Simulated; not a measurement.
Species: Ac13+. Configuration: [Xe] 4f14 5d(3/2: 3, 5/2: 5). Method: Dirac Kohn-Sham, relativistic LDA (MacDonald-Vosko exchange, VWN5 correlation), spin-unpolarised, spherical densities, finite nucleus; Fermi nuclear charge, rms radius 5.6697 fm; computed with a radial shooting solver on a logarithmic mesh with Libxc functionals.

Spin-orbit splittings of the eigenvalues, e(l+1/2) - e(l-1/2), with zeta = 2 splitting/(2l+1) and mean radii in bohr:

2p: occ. 6; splitting (eV) 3200; zeta (eV) 2134; <r> j=l-1/2 0.04855; <r> j=l+1/2 0.05832
3p: occ. 6; splitting (eV) 731.9; zeta (eV) 487.9; <r> j=l-1/2 0.1460; <r> j=l+1/2 0.1636
3d: occ. 10; splitting (eV) 152.1; zeta (eV) 60.83; <r> j=l-1/2 0.1413; <r> j=l+1/2 0.1465
4p: occ. 6; splitting (eV) 188.3; zeta (eV) 125.5; <r> j=l-1/2 0.3372; <r> j=l+1/2 0.3729
4d: occ. 10; splitting (eV) 35.19; zeta (eV) 14.08; <r> j=l-1/2 0.3708; <r> j=l+1/2 0.3817
4f: occ. 14; splitting (eV) 8.947; zeta (eV) 2.556; <r> j=l-1/2 0.3743; <r> j=l+1/2 0.3797
5p: occ. 6; splitting (eV) 44.82; zeta (eV) 29.88; <r> j=l-1/2 0.7350; <r> j=l+1/2 0.8065
5d: occ. 8; splitting (eV) 7.141; zeta (eV) 2.856; <r> j=l-1/2 0.8896; <r> j=l+1/2 0.9118

Timing: the calculation behind this took 0.14 s (wall time) on one thread (processor not recorded).
